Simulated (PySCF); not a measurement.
C$_{3}$H$_{7}$O$_{2}$, charge -1, singlet, at a GFN2-xTB geometry (a state made from the parent by changing its charge); CASSCF(2,2)/6-31G (PySCF).

Input for PySCF:
```python
from pyscf import gto, scf, mcscf
import numpy

mol = gto.M(
    atom='''
C     1.97628849    0.38285063    0.07202728
O     1.18116538   -0.60116278   -0.51467359
C    -0.19295571   -0.21510884   -0.66658142
C    -1.03185240    0.04360216    0.63937641
O    -2.29538481    0.23835527    0.39959092
H     1.88960143    1.34006245   -0.46507312
H     1.71507082    0.55678391    1.12247202
H     3.01058679    0.03149033    0.01405842
H    -0.65575453   -1.04622271   -1.20329190
H    -0.24720772    0.68298554   -1.30235217
H    -0.79532470   -0.85559656    1.31586402
H    -0.51209874    0.92489343    1.17005063
''',
    basis='6-31g',
    charge=-1,
    verbose=4,
)

mf = scf.RHF(mol)
mf.kernel()
mc = mcscf.CASSCF(mf, 2, 2)
mc.fix_spin_(ss=0.0)
mc = mc.newton()
mc.kernel()
occ = numpy.linalg.eigvalsh(mc.fcisolver.make_rdm1(mc.ci, mc.ncas, mc.nelecas))[::-1]
ss = mc.fcisolver.spin_square(mc.ci, mc.ncas, mc.nelecas)[0]
print('natural occupations', occ.round(4), ' <S^2>', round(ss, 4))
```

Output, abridged:

```
PySCF version 2.14.0

[INPUT] verbose = 4
[INPUT] num. atoms = 12
[INPUT] num. electrons = 42
[INPUT] charge = -1
[INPUT] spin (= nelec alpha-beta = 2S) = 0
[INPUT] symmetry False subgroup None
[INPUT] Mole.unit = angstrom
[INPUT] Symbol           X                Y                Z      unit          X                Y                Z       unit  Magmom
[INPUT]  1 C      1.976288490000   0.382850630000   0.072027280000 AA    3.734643989230   0.723482837317   0.136111832697 Bohr   0.0
[INPUT]  2 O      1.181165380000  -0.601162780000  -0.514673590000 AA    2.232079076018  -1.136033010482  -0.972592128647 Bohr   0.0
[INPUT]  3 C     -0.192955710000  -0.215108840000  -0.666581420000 AA   -0.364633446071  -0.406496794573  -1.259656323524 Bohr   0.0
[INPUT]  4 C     -1.031852400000   0.043602160000   0.639376410000 AA   -1.949918436975   0.082396140839   1.208246305408 Bohr   0.0
[INPUT]  5 O     -2.295384810000   0.238355270000   0.399590920000 AA   -4.337648641387   0.450426180647   0.755117400663 Bohr   0.0
[INPUT]  6 H      1.889601430000   1.340062450000  -0.465073120000 AA    3.570829187286   2.532351020314  -0.878860824697 Bohr   0.0
[INPUT]  7 H      1.715070820000   0.556783910000   1.122472020000 AA    3.241014134033   1.052169100464   2.121164700287 Bohr   0.0
[INPUT]  8 H      3.010586790000   0.031490330000   0.014058420000 AA    5.689184507333   0.059508099272   0.026566563544 Bohr   0.0
[INPUT]  9 H     -0.655754530000  -1.046222710000  -1.203291900000 AA   -1.239196466643  -1.977074387200  -2.273892138908 Bohr   0.0
[INPUT] 10 H     -0.247207720000   0.682985540000  -1.302352170000 AA   -0.467154886678   1.290655617638  -2.461088919033 Bohr   0.0
[INPUT] 11 H     -0.795324700000  -0.855596560000   1.315864020000 AA   -1.502945863102  -1.616843171520   2.486622614969 Bohr   0.0
[INPUT] 12 H     -0.512098740000   0.924893430000   1.170050630000 AA   -0.967726367335   1.747795277110   2.211075242575 Bohr   0.0

nuclear repulsion = 181.277545341082
number of shells = 39
number of NR pGTOs = 138
number of NR cGTOs = 59
basis = 6-31g
ecp = {}

******** <class 'pyscf.scf.hf.RHF'> ********
method = RHF
initial guess = minao
damping factor = 0
level_shift factor = 0
DIIS = <class 'pyscf.scf.diis.CDIIS'>
diis_start_cycle = 1
diis_space = 8
diis_damp = 0
SCF conv_tol = 1e-09
SCF conv_tol_grad = None
SCF max_cycles = 50
direct_scf = True
direct_scf_tol = 1e-13
Set gradient conv threshold to 3.16228e-05
Initial guess from minao.
init E= -267.839084440118
  HOMO = -0.262222654474877  LUMO = 0.15561827694772  gap/eV = 11.37003
cycle= 1 E= -267.024520135874  delta_E= 0.815  |g|= 0.851  |ddm|= 3.03
  HOMO = 0.0651044460472252  LUMO = 0.342253594514162  gap/eV = 7.54161
cycle= 2 E= -267.122621706075  delta_E= -0.0981  |g|= 0.596  |ddm|= 1.78
  HOMO = -0.0856803820158486  LUMO = 0.370322197982711  gap/eV = 12.40846
cycle= 3 E= -267.190932478412  delta_E= -0.0683  |g|= 0.0514  |ddm|= 0.736
  HOMO = -0.0901905634701796  LUMO = 0.378942543235658  gap/eV = 12.76576
cycle= 4 E= -267.191959117474  delta_E= -0.00103  |g|= 0.0179  |ddm|= 0.0929
  HOMO = -0.0920529517561888  LUMO = 0.378357501801546  gap/eV = 12.80052
cycle= 5 E= -267.192050747641  delta_E= -9.16e-05  |g|= 0.00573  |ddm|= 0.0253
  HOMO = -0.0916655424731445  LUMO = 0.378241750772909  gap/eV = 12.78683
cycle= 6 E= -267.192066679874  delta_E= -1.59e-05  |g|= 0.00177  |ddm|= 0.0152
  HOMO = -0.0919201599081929  LUMO = 0.378413060583759  gap/eV = 12.79842
cycle= 7 E= -267.192068295423  delta_E= -1.62e-06  |g|= 0.00048  |ddm|= 0.00519
  HOMO = -0.09192997279479  LUMO = 0.37841011788826  gap/eV = 12.79861
cycle= 8 E= -267.19206843025  delta_E= -1.35e-07  |g|= 7.84e-05  |ddm|= 0.00157
  HOMO = -0.0919460294547356  LUMO = 0.378414160476445  gap/eV = 12.79915
cycle= 9 E= -267.192068434918  delta_E= -4.67e-09  |g|= 2.1e-05  |ddm|= 0.000333
  HOMO = -0.0919427859277442  LUMO = 0.378414758526067  gap/eV = 12.79908
cycle= 10 E= -267.19206843516  delta_E= -2.42e-10  |g|= 7.31e-06  |ddm|= 6.18e-05
  HOMO = -0.0919436295483544  LUMO = 0.378414004585093  gap/eV = 12.79908
Extra cycle  E= -267.192068435189  delta_E= -2.97e-11  |g|= 3.28e-06  |ddm|= 2.02e-05
converged SCF energy = -267.192068435189

******** <class 'pyscf.mcscf.newton_casscf.CASSCF'> ********
CAS (1e+1e, 2o), ncore = 20, nvir = 37
max_cycle_macro = 50
max_cycle_micro = 10
conv_tol = 1e-07
conv_tol_grad = None
orbital rotation max_stepsize = 0.03
augmented hessian ah_max_cycle = 30
augmented hessian ah_conv_tol = 1e-12
augmented hessian ah_linear dependence = 1e-14
augmented hessian ah_level shift = 1e-08
augmented hessian ah_start_tol = 500
augmented hessian ah_start_cycle = 3
augmented hessian ah_grad_trust_region = 3
kf_trust_region = 3
kf_interval = 5
natorb = False
canonicalization = True
internal_rotation = False
******** <class 'pyscf.fci.addons.SpinPenaltyFCISolver'> ********
max. cycles = 50
conv_tol = 1e-08
davidson only = True
linear dependence = 1e-12
level shift = 0.001
max iter space = 12
nroots = 1
pspace_size = 400
spin = None

WARN: SO-CASSCF (Second order CASSCF) is an experimental feature. Its performance is bad for large systems.

CASCI E = -267.192073244514  dE = -267.19207  S^2 = 0.0000000
Set conv_tol_grad to 0.000316228
macro 1 (7 JK  4 micro), CASSCF E = -267.192077277044  dE = -4.033e-06  |grad|=0.000118  S^2 = 0.0000000
macro 2 (7 JK  4 micro), CASSCF E = -267.192108563771  dE = -3.129e-05  |grad|=0.000183  S^2 = 0.0000000
macro 3 (9 JK  6 micro), CASSCF E = -267.192129866711  dE = -2.13e-05  |grad|=0.000884  S^2 = 0.0000000
macro 4 (7 JK  4 micro), CASSCF E = -267.192331420033  dE = -0.0002016  |grad|=0.00106  S^2 = 0.0000000
macro 5 (20 JK  15 micro), CASSCF E = -267.198854713653  dE = -0.006523  |grad|=0.0522  S^2 = 0.0000000
macro 6 (10 JK  6 micro), CASSCF E = -267.201744630868  dE = -0.00289  |grad|=0.0225  S^2 = 0.0000000
macro 7 (10 JK  6 micro), CASSCF E = -267.204251041593  dE = -0.002506  |grad|=0.0148  S^2 = 0.0000000
macro 8 (11 JK  7 micro), CASSCF E = -267.204891906556  dE = -0.0006409  |grad|=0.0088  S^2 = 0.0000000
macro 9 (11 JK  7 micro), CASSCF E = -267.205010832816  dE = -0.0001189  |grad|=0.00379  S^2 = 0.0000000
macro 10 (11 JK  7 micro), CASSCF E = -267.205243959171  dE = -0.0002331  |grad|=0.00539  S^2 = 0.0000000
macro 11 (11 JK  7 micro), CASSCF E = -267.205997426752  dE = -0.0007535  |grad|=0.00529  S^2 = 0.0000000
macro 12 (11 JK  7 micro), CASSCF E = -267.20756156527  dE = -0.001564  |grad|=0.00768  S^2 = 0.0000000
macro 13 (11 JK  7 micro), CASSCF E = -267.209444561699  dE = -0.001883  |grad|=0.00841  S^2 = 0.0000000
macro 14 (11 JK  7 micro), CASSCF E = -267.210581383116  dE = -0.001137  |grad|=0.00425  S^2 = 0.0000000
macro 15 (15 JK  9 micro), CASSCF E = -267.210643180033  dE = -6.18e-05  |grad|=0.00035  S^2 = 0.0000000
macro 16 (12 JK  7 micro), CASSCF E = -267.210647007475  dE = -3.827e-06  |grad|=6.88e-05  S^2 = 0.0000000
macro 17 (7 JK  4 micro), CASSCF E = -267.210647035237  dE = -2.776e-08  |grad|=6.37e-05  S^2 = 0.0000000
newton CASSCF converged in 17 macro (33 KF 148 Hx) steps
CASSCF canonicalization
Density matrix diagonal elements [1.98263363 0.01736637]
CASSCF energy = -267.210647035237
CASCI E = -267.210647035237  E(CI) = -1.65125887663299  S^2 = 0.0000000
natural occupations [1.9828 0.0172]  <S^2> 0.0
```
